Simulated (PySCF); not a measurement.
A GIAO shielding run with PySCF (density fitting, non-relativistic, gas phase) on `[CH3][GeH]1[CH2]C[CH2]1`, C4H10Ge:

```
$ OMP_NUM_THREADS=1 python probes_run.py task.json out

{"job": {"kind": "nmr", "xc": "PBE0", "basis": "pcSseg-1"}, "charge": 0, "multiplicity": 1}
C      2.056193    -0.362099    -0.670576
Ge     0.729842     0.339478     0.577842
C     -0.820222     1.216611    -0.287038
C     -1.561684    -0.140737    -0.206097
C     -0.799452    -0.869581     0.927702
H      2.678986     0.450800    -1.072193
H      1.548965    -0.858673    -1.510905
H      2.713480    -1.093452    -0.177362
H      1.419695     1.039809     1.771398
H     -1.263785     1.968117     0.385019
H     -0.725593     1.659735    -1.288762
H     -1.427478    -0.690476    -1.152835
H     -2.650981    -0.058692    -0.046693
H     -0.689642    -1.958048     0.818654
H     -1.236264    -0.661007     1.916951
```

Hardware: 1 thread of an Arm Neoverse V2, shared host. The job also computes population analyses, field gradients, ring-centre shieldings.

**Question.** How large is the calculation?

**Answer.** 66 electrons, 159 basis functions and 896 auxiliary functions.

**Question.** How long does it take, and how much memory does it need?

**Answer.** 22 s of wall time, with 11 SCF cycles and 4 response iterations; peak memory 0.94 GiB. Times on a shared host scatter by some tens of per cent.

**Question.** And these other runs on the same molecule and hardware: GIAO shielding at wB97X-D/pcSseg-2; spin–spin coupling at B3LYP/pcJ-1 (pcSseg-1 on Ge)?

**Answer.** wB97X-D/pcSseg-2: 347 functions, 97 s; B3LYP/pcJ-1 (pcSseg-1 on Ge): 249 functions, 50 s.
